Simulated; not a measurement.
`C/C([SiH3])=C\F` + H–F → `C/C(F)=C\F` + SiH₄  (substitution at a C–Si bond)

Gas-phase electronic energies from the program, PBE0-D4/def2-TZVP geometries. CCSD(T)/CBS is the MP2 limit (def2-TZVPP, def2-QZVPP) plus CCSD(T) − MP2 in def2-TZVPP, frozen cores. This one scheme is used for every species. Double bonds are as drawn, so ΔE can hold a change between cis and trans.

```json
{"species": "`C/C([SiH3])=C\\F`", "CCSD(T)/CBS(def2) energy (Eh)": "-507.21083"}
{"species": "H–F", "CCSD(T)/CBS(def2) energy (Eh)": "-100.39570"}
{"species": "`C/C(F)=C\\F`", "CCSD(T)/CBS(def2) energy (Eh)": "-316.10793"}
{"species": "SiH₄", "CCSD(T)/CBS(def2) energy (Eh)": "-291.46306"}
```

(1) Work out ΔE.

Largest T1 diagnostic among the species: 0.012.

Answers

(1) ΔE = (-316.10793) + (-291.46306) − (-507.21083) − (-100.39570) = 0.03554 Eh = +93.3 kJ/mol.

In def2-TZVPP, CCSD(T) changes the Hartree–Fock value by +24.2 kJ/mol (the triples alone add +2.8 kJ/mol) and MP2 changes it by +39.2 kJ/mol. From PBE to PBE0 (25 % exact exchange), in def2-TZVPP and without D4, ΔE moves by +5.0 kJ/mol.

Wall times of runs on species here (2 to 12 atoms): PBE0-D4/def2-TZVPP single point (4 runs), 0.15 to 3 s each; CCSD(T)/def2-TZVPP single point (4 runs), 0.25 s to 3 min each. They ran on 2 to 4 threads of Arm Neoverse V1 (where recorded). Some hosts were shared, and the program was a development build.
